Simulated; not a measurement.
The C4–H5 bond of CH8BN (SMILES BC.N) is stretched (multiplicity 1, the rest rigid).
Geometry at rest (charge 0, multiplicity 1):
```xyz
11

B      0.47150     0.47187     0.26880
H      0.88696     0.39080     1.40556
H      1.20452     1.12622    -0.44247
C     -1.08881     0.84427     0.14888
H     -1.26317     1.85728     0.52204
H     -1.74158     0.18676     0.73784
H     -1.46304     0.83184    -0.88316
N      0.64446    -1.08100    -0.31944
H      0.08363    -1.73594     0.21943
H      1.61403    -1.37923    -0.27151
H      0.34282    -1.13570    -1.28891
```

Correlated levels freeze the cores.

The values were computed with an electronic-structure code (Gaussian basis) for Hartree–Fock, density functionals and correlated methods. Each number belongs to the level named beside it.

FIC-MRCISD+Q on CASSCF(2,2)/cc-pVDZ, total energies (hartree):

| R (Å) | CASSCF | MRCISD | weight c² of the reference |
|---|---|---|---|
| 1.094 | -121.685903 | -122.104935 | 0.87918 |
| 1.914 | -121.588449 | -121.998351 | 0.87921 |
| 3.499 | -121.529289 | -121.934159 | 0.88009 |

Task: Add the Davidson correction (E_MRCISD − E_CASSCF)(1 − c²)/c² and give the energies above the first point at the three levels.

Result: 
Corrections (hartree): -0.057587, -0.056316, -0.055162. Above the first point (kcal/mol):
- R = 1.914 Å: CASSCF 61.2, MRCISD 66.9, with the correction 67.7
- R = 3.499 Å: CASSCF 98.3, MRCISD 107.2, with the correction 108.7

The program is an electronic-structure code.
